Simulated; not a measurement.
Reactions of `OB1O[SiH2]1`.

Program: an electronic-structure code. Geometries: PBE0-D4/def2-TZVP. ΔE: electronic, gas phase. CBS: MP2 limit from def2 TZ/QZ plus the TZ coupled-cluster correction, frozen cores. DFT in def2-TZVPP. B3LYP here is the variant with VWN-RPA as its local correlation; programs differ in this. For Ga, Ge outer-core shells are correlated without core-valence functions, which leaves a few kJ/mol of doubt a bond. Scalar relativity is left out up to krypton. Each species was taken in one conformer, which may not be the lowest.

| reaction | CCSD(T)/CBS(def2) (kJ/mol) |
| --- | --- |
| `OB1O[SiH2]1` + `[OH][Ga]([Cl])[Cl]` → `ClB1O[SiH2]1` + `[OH][Ga]([OH])[Cl]` | 91 |
| `OB1O[SiH2]1` + `C=C(F)[SiH2]N` → `NB1O[SiH2]1` + `C=C(F)[SiH2]O` | -24 |
| `OB1O[SiH2]1` + `[SiH3]NC=S` → `B1O[SiH2]1` + `OC(=S)N[SiH3]` | 118 |
| `OB1O[SiH2]1` + `[GeH3][SiH]1CN1` → `[GeH3][B]1O[SiH2]1` + `O[SiH]1CN1` | ? |

Fill in the missing values. (An estimate is asked.)

The calculation gave: `OB1O[SiH2]1` + `[GeH3][SiH]1CN1` → `[GeH3][B]1O[SiH2]1` + `O[SiH]1CN1`: +28.9 kJ/mol.

Largest T1 diagnostic: 0.017, for `B1O[SiH2]1`.

Wall-clock times of runs on species here (5 to 11 atoms): PBE0-D4/def2-TZVPP single point (13 runs), 1.5 to 6 s each; CCSD(T)/def2-TZVPP single point (13 runs), 11 s to 3 min each. They ran on 2 to 4 threads of Arm Neoverse V1 or Arm Neoverse V2 (where recorded). Some hosts were shared, so the times are rough. The program was a development build.
